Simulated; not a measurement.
A set of 12 reactions (ligand exchange), with CCSD(T)/CBS values in kJ/mol:

```csv
reaction,ΔE
`CO[Si](C)(F)[SeH]` + HCl → `C[Si](F)(Cl)[SeH]` + CH₃OH,7.8
`[CH3][AlH][SnH3]` + `O[SiH2]O` → `[CH3][AlH][O][SiH2]O` + `[SnH4]`,-117.8
`BC[SiH2]F` + `[SiH3]S` → `BC[SiH2]S[SiH3]` + H–F,64.5
`[NH2][AlH][CH2][SiH3]` + `[SiH3]S` → `[SiH3][CH2][AlH][S][SiH3]` + NH₃,-33.1
`[Cl][In]([Cl])[CH]1BO1` + CH₃NH₂ → `C[NH][In]([Cl])[Cl]` + `B1CO1`,-24.2
`C#[C][Sn]([F])([F])[F]` + HI → `[F][Sn]([F])([F])[I]` + `C#C`,-92.7
`[SiH3]C1(S)CO1` + `[CH3][Al]([OH])[SiH3]` → `[CH3][Al]([SiH3])[O][SiH3]` + `SC1CO1`,-116.2
`C[SiH](S)CCl` + H₂Se → `C[SiH](S)[SeH]` + `CCl`,-69.8
`B[SiH2][CH2][InH2]` + `CCO` → `B[SiH2]OCC` + `[CH3][InH2]`,-69.0
`F[Si](Cl)(O[SiH3])O[SiH3]` + H–F → `F[Si](F)(O[SiH3])O[SiH3]` + HCl,-50.8
`F[SiH]1C[SiH2][SiH2]1` + NH₃ → `N[SiH]1C[SiH2][SiH2]1` + H–F,78.5
`OBCCl` + `BCS` → `BCSBO` + `CCl`,-87.8
```

Program: an electronic-structure code. Geometries: PBE0-D4/def2-TZVP. ΔE: electronic, gas phase. CCSD(T)/CBS adds triple-zeta CCSD(T) − MP2 to the extrapolated MP2 energy (def2 sets, frozen cores). This one scheme is used for every species. DFT in def2-TZVPP. Elements past krypton have def2 core potentials. For I, In, Se, Sn outer-core shells are correlated without core-valence functions, which leaves a few kJ/mol of doubt a bond. Scalar relativity is left out up to krypton. One conformer a species, not always the lowest. Close contacts that the SMILES don't draw, and that count in the energies: S···B 2.14 Å in `BCSBO`.

**Question.** Give the mean, mean absolute and largest difference (level minus CCSD(T)/CBS, kJ/mol) for: PBE-D4, ωB97X-V, ωB97M-V, B2PLYP, PBE, PBE0, HF/def2-TZVPP, MP2/def2-TZVPP, SCS-MP2/def2-TZVPP, HF/def2-QZVPP, MP2/def2-QZVPP, HF/CBS(def2), MP2/CBS(def2), CCSD/CBS(def2). (An estimate is asked.)

**Answer.** The program gave:
| level | mean | mean absolute | largest |
| --- | --- | --- | --- |
| PBE-D4 | 0.5 | 8.0 | 15.0 |
| ωB97X-V | 1.1 | 4.6 | -9.0 |
| ωB97M-V | 0.8 | 3.7 | -7.9 |
| B2PLYP | 0.6 | 7.0 | 19.4 |
| PBE | 1.9 | 6.4 | 14.7 |
| PBE0 | 0.7 | 4.1 | -9.9 |
| HF/def2-TZVPP | 0.7 | 20.0 | 48.5 |
| MP2/def2-TZVPP | -1.6 | 4.1 | 11.1 |
| SCS-MP2/def2-TZVPP | -0.1 | 5.8 | 14.5 |
| HF/def2-QZVPP | 0.4 | 21.0 | 51.0 |
| MP2/def2-QZVPP | -2.5 | 3.2 | -10.1 |
| HF/CBS(def2) | 0.4 | 21.1 | 51.3 |
| MP2/CBS(def2) | -3.0 | 4.3 | -9.9 |
| CCSD/CBS(def2) | 0.6 | 3.3 | 8.6 |

The largest T1 diagnostic in the set is 0.016, for `B1CO1` (customary mark 0.02).

CCSD(T)/CBS is a level of theory with its own doubt, and the functionals carry their triple-zeta basis error, so these figures describe this set and don't rank the functionals.

Wall times of runs on species here (2 to 14 atoms): PBE-D4/def2-TZVPP single point (42 runs), 0.2 to 12 s each on 2 to 4 threads, plus one NVIDIA H100 GPU for 3 of the runs; B97M-V/def2-TZVPP single point (32 runs), 0.45 to 20 s each on 2 to 4 threads; CCSD(T)/def2-QZVPP single point (9 runs), 0.75 to 87 s each on 2 threads, plus one NVIDIA H100 GPU for one of the runs; wB97M-V/def2-TZVPP single point (42 runs), 0.55 to 26 s each on 2 to 4 threads, plus one NVIDIA H100 GPU for 3 of the runs; PBE0-D4/def2-TZVP relaxation (42 runs), 0.65 s to 4.3 min each on 2 to 4 threads, plus one NVIDIA H100 GPU for 3 of the runs; PBE0-D4/def2-TZVP vibrational analysis (32 runs), 1.2 s to 5.4 min each on 2 to 4 threads. They ran on various AMD EPYC, Arm Neoverse and Intel Xeon processors (where recorded). Some hosts and some GPUs were shared, and the program was a development build.
